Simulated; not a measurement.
Consider the formal exchange of groups at the Si–C bond: `C=C=C([SiH3])Cl` + `B1O[SiH2]1` → `[SiH3][SiH]1BO1` + `C=C=CCl`.

Computed with an electronic-structure code on PBE0-D4/def2-TZVP structures; ΔE is electronic, products minus reactants. CCSD(T)/CBS adds triple-zeta CCSD(T) − MP2 to the extrapolated MP2 energy (def2 sets, frozen cores). Functionals use def2-TZVPP. B3LYP here is the variant with VWN-RPA as its local correlation; programs differ in this.

CCSD(T)/CBS gives +2.1 kcal/mol.

Question: Another level gave +2.1 kcal/mol. Which?
A. PBE-D4/def2-TZVPP
B. B2PLYP/def2-TZVPP
C. B3LYP/def2-TZVPP
D. HF/def2-TZVPP

Answer: B. B2PLYP 2.1, B3LYP 0.8, PBE-D4 -1.3, HF/def2-TZVPP 3.3 kcal/mol.

Largest T1 diagnostic among the species: 0.017.

The D4 term adds +0.8 kcal/mol with B3LYP and +0.4 kcal/mol with PBE0; it sums over pairs of atoms, weighted by their polarisabilities, and B3LYP, whose exchange is more repulsive, gets the larger term. From PBE to PBE0 (25 % exact exchange), in def2-TZVPP and without D4, ΔE moves by +0.8 kcal/mol.

CCSD(T)/CBS has its own doubt, a few kJ/mol and more with outer-core shells, so smaller differences from it don't rank the levels.

Wall times of runs on species here (6 to 10 atoms): PBE-D4/def2-TZVPP single point (4 runs), 1.2 to 3 s each on 2 to 4 threads; PBE0-D4/def2-TZVP vibrational analysis (3 runs), 34 s to 1.8 min each on 2 threads. They ran on various AMD EPYC and Arm Neoverse processors. The hosts were shared, and the program was a development build.
